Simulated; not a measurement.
The same hydrolysis along the group F, Cl, Br.

Computed with an electronic-structure code on PBE0-D4/def2-TZVP structures; ΔE is electronic, products minus reactants. CBS: MP2 limit from def2 TZ/QZ plus the TZ coupled-cluster correction, frozen cores. This one scheme is used for every species. DFT in def2-TZVPP. For Br, Mg outer-core shells are correlated without core-valence functions, which leaves a few kJ/mol of doubt a bond. Scalar relativity is left out up to krypton. Each species was taken in one conformer, which may not be the lowest.

```csv
reaction,RPA@PBE/def2-TZVPP (kcal/mol),LDA (SPW92) (kcal/mol)
`C[O][Mg][F]` + H₂O → `[OH][Mg][F]` + CH₃OH,0.1,0.0
`C[O][Mg][Cl]` + H₂O → `[OH][Mg][Cl]` + CH₃OH,0.2,0.1
`C[O][Mg][Br]` + H₂O → `[OH][Mg][Br]` + CH₃OH,0.2,0.1
```

**Question.** Give the CCSD(T)/CBS values in the same order. (Best estimate.)

**Answer.** Computed: 0.3, 0.3, 0.4 kcal/mol.

Largest T1 diagnostic: 0.012, for `C[O][Mg][F]`.

Wall times of runs on species here: PBE0-D4/def2-TZVP vibrational analysis (8 runs), 0.8 s to 2.1 min each. They ran on 2 to 4 threads of Arm Neoverse V1 or Intel Xeon 6975P-C (where recorded). Some shared hosts; development build.
